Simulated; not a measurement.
The numbers below are computed, except where a source is named.
The nuclear charge of neutral americium is varied continuously with 95 electrons held in [Rn] 5f7 7s2. Code: a radial shooting solver on a logarithmic mesh with Libxc functionals. Model: scalar-relativistic Kohn-Sham, PBE, spin-polarised, spherical densities, finite nucleus; open shells are filled with parallel spins first (spin-orbit coupling, left out, can overturn this in heavy ions); Fermi nuclear charge, rms radius 5.9048 fm. By the Hellmann-Feynman theorem dE/dZ = E(electron-nucleus)/Z, the electronic potential at the nucleus (averaged over a nucleus of fixed radius). The scalar-relativistic energy here is not variational (the density holds large components alone), so the two differ by a part that grows with Z.

| Z | E (hartree) | E(electron-nucleus)/Z (hartree) | HOMO | e(HOMO) (eV) | <r> HOMO (bohr) |
|---|---|---|---|---|---|
| 94.8 | -30201.6855 | -810.536 | 5f | -1.665 | 1.375 |
| 95 | -30366.3261 | -813.496 | 7s | -3.579 | 4.230 |
| 95.2 | -30531.5790 | -816.461 | 7s | -4.767 | 4.053 |
| 95.4 | -30697.4450 | -819.430 | 7s | -6.029 | 3.901 |
| 95.6 | -30863.9254 | -822.404 | 7s | -7.359 | 3.767 |
| 95.8 | -31031.0215 | -825.384 | 7s | -8.752 | 3.649 |
| 96 | -31198.7345 | -828.370 | 7s | -10.203 | 3.543 |

The central difference of E at Z = 95 is -824.734 hartree, to compare with the third column; the second derivative is -15.3 hartree.

Cost: 7 timed runs behind this took 0.44 to 0.45 s of wall time each (median 0.45 s), on one thread (processor not recorded).
